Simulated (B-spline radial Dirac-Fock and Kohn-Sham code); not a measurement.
Level of theory: Dirac-Fock energy differences between relaxed states, corrected for Breit and QED terms; a radial atomic solver. Correlation and solid-state effects are left out.

Question: An atom or ion in its tabulated ground configuration has these computed binding energies (the last is its least bound level). Which is it?

```
level  binding energy (eV)
    K             159765.9
   L1              40503.8
 L2,3              35775.2
```

Answer: Md⁹⁶⁺: Z = 101 with 5 electrons, [He] 2s2 2p1. The hydrogen-like estimate √(E/Ry) = 108.4 for the K level lies 7.4 above Z (screening lowers it, relativity raises it); the outermost level, at 35775.2 eV, fixes the charge.
